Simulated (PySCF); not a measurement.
## 29Si chemical shifts

- σ from GIAO-PBE0/pcSseg-1
- structure optimised with PBE0-D3(BJ)/def2-SVP
- code: PySCF 2.14.0 with density-fitted response routines
- no solvent model, one computed conformer, non-relativistic Hamiltonian, one averaged value for each set of equivalent atoms

Shieldings were converted by a linear fit to measured shifts: 29Si: δ = 279.39 − 0.832σ (rms 9.7 ppm, 87 shifts, 23.4 ppm with the 5 outliers that the fit left out vs TMS, solution or neat liquid). A few per cent of atoms miss by over 2 rms, more outside the fitted compound classes.

(1) Give the 29Si shifts of `C=CO[SiH2]S[SiH3]`, `CC(C)[O][GeH2][GeH2][SiH3]`, `CS[SiH2]N`.

(2) Match the shifts -28.1, -71.4, -94.8 ppm to `[CH3][GeH]([CH3])[O][GeH2][CH2][SiH3]`, `CC(C)[O][Ge@H]([SiH3])[GeH3]`, `CC(C)O[SiH2][GeH2][GeH3]`.

Results:

(1) 
```tsv
compound	environment	δ (ppm)
[CH2:1]=[CH:2][O:3][SiH2:4][S:5][SiH3:6]	Si4: silicon bonded to O, S, 2 H	-17.5
[CH2:1]=[CH:2][O:3][SiH2:4][S:5][SiH3:6]	Si6: silicon bonded to S, 3 H	-62.7
CC(C)[O][GeH2][GeH2][SiH3]	silicon bonded to Ge, 3 H	-95.6
CS[SiH2]N	silicon bonded to N, S, 2 H	-26.1
```

(2) -28.1: CC(C)O[SiH2][GeH2][GeH3] (silicon bonded to Ge, O, 2 H); -71.4: [CH3][GeH]([CH3])[O][GeH2][CH2][SiH3] (silicon bonded to C, 3 H); -94.8: CC(C)[O][Ge@H]([SiH3])[GeH3] (silicon bonded to Ge, 3 H).

Relativistic effects, spin–orbit coupling among them, are left out; they matter for the fourth-row atoms present and their neighbours.

Time and hardware: 6 timed runs behind this (PBE0/pcSseg-1 NMR shielding; inputs of 11 to 21 atoms) took 8 to 85 s of wall time each (median 53 s), on one thread of Arm Neoverse V1 or Arm Neoverse V2 (where recorded). Some hosts were shared, so the times are rough.
